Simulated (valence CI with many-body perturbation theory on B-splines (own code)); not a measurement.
The numbers below are computed, except where a source is named.
# No LXXX: what the settings do

Level of theory: valence CI with perturbative core correlation (CI+MBPT): five valence electrons over a frozen Dirac-Fock core [Ar], a basis of 6 s, 6 p, 5 d, 5 f, 1 g functions for each j, with the one-electron correlation potential Σ1, the two-electron term Σ2, the three-electron term Σ3, Breit, model QED; selected CI, second order for the rest, scaled by the run's own slope (own B-spline code, finite nucleus).

The last digits are not significant, and no measured levels were compared; by estimate large intervals hold to a few tenths of a per cent, small ones and those within an open d or f shell to about a per cent. The list stops below the first excitations out of the core. Only levels of the ground parity were solved; by the run's estimate the other parity begins above the list, which can be wrong where configurations are misplaced.

The reference run has the lowest level (3d3/2^4 3d5/2) J=5/2 and an ionisation energy of 10661.5 eV. Its largest variational space holds 9999 state functions.

Levels are named by their leading jj configuration (3d3/2^4 stands for four electrons in 3d with j = 3/2), which in mixed levels can hold well under half, so a name can repeat and another be missing. Letters in brackets count levels of one name in rising energy.

Changed runs:
A. correlating orbitals by l 3 3 3 3 1 → 4 4 3 0 0
B. highest l in the core sums 6 → 5
C. screening of Σ1 on → off
D. scale of Σ1 1 → -1 (bad on purpose)

Excitation energies of the reference run in cm⁻¹, and shifts in cm⁻¹:

| Level | Reference | A | B | C | D |
| --- | --- | --- | --- | --- | --- |
| (3d3/2^3 3d5/2^2) J=5/2 [a] | 2450330 | -1463 | +19 | +446 | -11955 |
| (3d3/2^3 3d5/2^2) J=11/2 | 2565320 | -1054 | +18 | +444 | -11927 |
| (3d3/2^3 3d5/2^2) J=7/2 [a] | 2570990 | -514 | +19 | +445 | -11967 |
| (3d3/2^3 3d5/2^2) J=3/2 [a] | 2610430 | -101 | +19 | +447 | -12021 |
| (3d3/2^3 3d5/2^2) J=9/2 | 2653540 | -60 | +19 | +446 | -12006 |
| (3d3/2^3 3d5/2^2) J=5/2 [b] | 2714860 | +552 | +19 | +448 | -12062 |
| (3d3/2^3 3d5/2^2) J=7/2 [b] | 2761210 | +746 | +19 | +448 | -12071 |
| (3d3/2^3 3d5/2^2) J=1/2 | 2796120 | +1337 | +19 | +451 | -12181 |
| (3d3/2^3 3d5/2^2) J=3/2 [b] | 3019950 | +3051 | +18 | +454 | -12294 |
| Ionisation energy (eV) | 10661.5 | -0.48 | +0.054 | -0.037 | -4.2 |

Cost: 4 timed runs behind this took 13 to 17 s of wall time each, on one thread of Arm Neoverse V2. The hosts were shared with other jobs.
